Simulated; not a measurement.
Reactions of C$_{2}$H$_{8}$BNS (`CCB(N)S`).

Calculated with an electronic-structure code (gas phase, PBE0-D4/def2-TZVP geometries, no zero-point term in ΔE). CCSD(T)/CBS is the MP2 limit (def2-TZVPP, def2-QZVPP) plus CCSD(T) − MP2 in def2-TZVPP, frozen cores. This one scheme is used for every species, atoms too. DFT in def2-TZVPP. Open shells (•) are unrestricted, without spin–orbit coupling. Spin–orbit coupling would lower the free atoms: a little for B, C, S. Bonds to Br are less sure, by a few kJ/mol each and by 10 to 20 or more in all where they break to atoms, as the def2 sets lack core-valence functions. Scalar relativity is left out up to krypton. Each species was taken in one conformer, which may not be the lowest.

```json
{"reaction": "`CCB(N)S` + `BB(O)Br` → `CCB(S)Br` + `BB(N)O`", "CCSD(T)/CBS(def2) (eV)": "0.23"}
{"reaction": "`CCB(N)S` → B• + 2 C• + 8 H• + N• + S•", "CCSD(T)/CBS(def2) (eV)": "51.29"}
{"reaction": "`CCB(N)S` + H₂O → `CCB(O)S` + NH₃", "CCSD(T)/CBS(def2) (eV)": "-0.09"}
{"reaction": "`CCB(N)S` + H₂O → `CCB(N)O` + H₂S", "CCSD(T)/CBS(def2) (eV)": "-0.39"}
{"reaction": "`CCB(N)S` + CH₃OH → `COB(N)S` + ethane", "CCSD(T)/CBS(def2) (eV)": "-1.10"}
{"reaction": "`CCB(N)S` + disilane → `NB(S)[SiH2][SiH3]` + ethane", "CCSD(T)/CBS(def2) (eV)": "0.08"}
{"reaction": "`CCB(N)S` + NH₃ → `NB(N)S` + ethane", "CCSD(T)/CBS(def2) (eV)": "?"}
{"reaction": "`CCB(N)S` → `[CH2]` (triplet) + `CB(N)S`", "CCSD(T)/CBS(def2) (eV)": "?"}
{"reaction": "`CCB(N)S` + H–F → `CCB(F)S` + NH₃", "CCSD(T)/CBS(def2) (eV)": "?"}
{"reaction": "`CCB(N)S` + `CC(C)S` → `CCSC(C)C` + `NBS`", "CCSD(T)/CBS(def2) (eV)": "0.42"}
```

(1) Fill in the missing values. (An estimate is asked.)

Largest T1 diagnostic: 0.014, for B•.

Answers

(1) The calculation gave: `CCB(N)S` + NH₃ → `NB(N)S` + ethane: -0.77 eV; `CCB(N)S` → `[CH2]` (triplet) + `CB(N)S`: +4.45 eV; `CCB(N)S` + H–F → `CCB(F)S` + NH₃: -0.20 eV.

Wall times of runs on species here (2 to 18 atoms): PBE0-D4/def2-TZVPP single point (22 runs), 0.15 to 10 s each on 2 to 4 threads, plus one NVIDIA H100 GPU for one of the runs; PBE0-D4/def2-TZVP vibrational analysis (20 runs), 0.8 s to 3.9 min each on 2 to 4 threads. They ran on various AMD EPYC, Arm Neoverse and Intel Xeon processors (where recorded). Some hosts and some GPUs were shared, so the times are rough. The program was a development build.
